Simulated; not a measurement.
Ionisation ladder of samarium, from Sm14+ to Sm26+. Each ion is in the ground configuration listed by NIST, and IE = E(next ion) - E(this ion). Calculated with a radial shooting solver on a logarithmic mesh with Libxc functionals: Dirac Kohn-Sham, PBE, spin-unpolarised, spherical densities, point nucleus; open shells are shared between the two j in proportion to 2j + 1.

species      configuration  E (hartree)  IE, Delta-SCF (eV)  -e(HOMO) (eV)   HOMO  IE, NIST (eV)       kind  error (eV)
Sm14+    [Kr] 4d10 4f1 5s1  -10375.9064              276.72         266.25  4f7/2            276     theory        +0.7
Sm15+        [Kr] 4d10 4f1  -10365.7373              306.65         289.79  4f7/2          306.5  semi-emp.        +0.1
Sm16+            [Kr] 4d10  -10354.4683              476.53         456.73  4d5/2            474     theory        +2.5
Sm17+             [Kr] 4d9  -10336.9562              512.08         491.88  4d5/2            506     theory        +6.1
Sm18+             [Kr] 4d8  -10318.1376              548.31         527.70  4d5/2            543     theory        +5.3
Sm19+             [Kr] 4d7  -10297.9877              585.19         564.18  4d5/2            581     theory        +4.2
Sm20+             [Kr] 4d6  -10276.4824              622.72         601.32  4d5/2            617     theory        +5.7
Sm21+             [Kr] 4d5  -10253.5978              660.89         639.10  4d5/2            658     theory        +2.9
Sm22+             [Kr] 4d4  -10229.3107              699.67         677.50  4d5/2            702     theory        -2.3
Sm23+             [Kr] 4d3  -10203.5982              739.06         716.52  4d5/2            742     theory        -2.9
Sm24+             [Kr] 4d2  -10176.4382              779.05         756.14  4d5/2            782     theory        -3.0
Sm25+             [Kr] 4d1  -10147.8087              819.61         796.33  4d5/2            822     theory        -2.4
Sm26+                 [Kr]  -10117.6887              990.20         957.50  4p3/2            976     theory       +14.2

Reference values: NIST Atomic Spectra Database (exp. = measured, semi-emp. = semi-empirical, theory = theoretical value adopted there). The ionisation energy per charge of the ion left behind rises most, in proportion, at Sm16+ ([Kr] 4d10), from 19.165 to 28.031 eV. Spin polarisation and multiplet splitting are left out, so open shells lie too high by an amount that depends on their filling. Sharing an open shell by 2j + 1 raises it above the true ground level by a part of the spin-orbit splitting, which enters the differences from NIST.

Beside tabulated values, note that spin-unpolarised runs miss the spin-polarisation part of the exchange energy of open shells.

Cost: 14 timed runs behind this took 0.09 to 2.8 s of wall time each (median 0.11 s), on one thread (processor not recorded).
